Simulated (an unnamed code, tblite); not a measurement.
Cost and result up the ladder for BCP (C₂₆H₂₀N₂) (48 atoms). Charge 0, multiplicity 1. Geometry: PBE-D4/def2-SVP.

```xyz
48

C    -4.438   -2.812    0.755
C    -3.030   -2.277    0.695
C    -1.952   -3.033    1.238
C    -0.655   -2.537    1.180
C     0.482   -3.322    1.745
C     0.857   -3.167    3.095
C     1.912   -3.921    3.631
C     2.606   -4.836    2.825
C     2.241   -4.993    1.478
C     1.187   -4.240    0.941
C    -0.444   -1.261    0.569
C     0.856   -0.661    0.461
C     1.021    0.567   -0.133
C    -0.101    1.288   -0.664
C     0.032    2.568   -1.290
C     1.363    3.229   -1.423
C     2.160    3.009   -2.565
C     3.402    3.648   -2.700
C     3.863    4.513   -1.695
C     3.078    4.734   -0.553
C     1.836    4.096   -0.417
C    -1.115    3.187   -1.773
C    -2.380    2.548   -1.640
C    -3.627    3.216   -2.163
N    -2.517    1.358   -1.061
C    -1.419    0.729   -0.580
C    -1.595   -0.578    0.053
N    -2.847   -1.090    0.124
H    -4.758   -2.988    1.804
H    -4.522   -3.785    0.226
H    -5.125   -2.085    0.285
H    -2.142   -4.013    1.703
H     0.311   -2.449    3.726
H     2.192   -3.793    4.688
H     3.432   -5.429    3.246
H     2.781   -5.709    0.840
H     0.899   -4.362   -0.115
H     1.723   -1.204    0.865
H     2.022    1.017   -0.210
H     1.796    2.331   -3.352
H     4.013    3.470   -3.598
H     4.837    5.015   -1.802
H     3.433    5.411    0.239
H     1.218    4.268    0.478
H    -1.040    4.172   -2.259
H    -3.791    4.199   -1.673
H    -3.554    3.408   -3.254
H    -4.498    2.566   -1.968
```

The unnamed code on 2 threads of AMD EPYC 7R13 on a shared host and a share (18 GiB) of an NVIDIA H100 80GB HBM3; xTB runs through tblite. Times are rough, summed over both states, and most runs start from the orbitals of an earlier one. PBE0-D4/def2-TZVP serves as the yardstick here, not as an exact answer. The other state is a doublet.

The xTB rows come from tblite. Single mean-field runs in def2-TZVP are fitted with def2-universal-jkfit. HOMO above LUMO, or a gap near zero within one spin, warns that the state may not be the lowest or that an electron is smeared out.

Raw xTB energies of ions are shifted by several eV.

| level | functions | wall time | vertical IE (eV) | difference from PBE0-D4/def2-TZVP (eV) | remarks |
| --- | --- | --- | --- | --- | --- |
| GFN2-xTB | 132 | – | 11.82 | 4.23 | – |
| GFN1-xTB | 152 | – | 13.00 | 5.41 | – |
| PBE0-D4/def2-TZVP (with forces) | 988 | 23 s | 7.59 | 0.00 | – |
| BHLYP-D4/def2-TZVP (with forces) | 988 | 34 s | 7.49 | -0.10 | – |
| PBE-D4/def2-TZVP | 988 | 40 s | 7.36 | -0.23 | gap within one spin near zero (+1 doublet) |
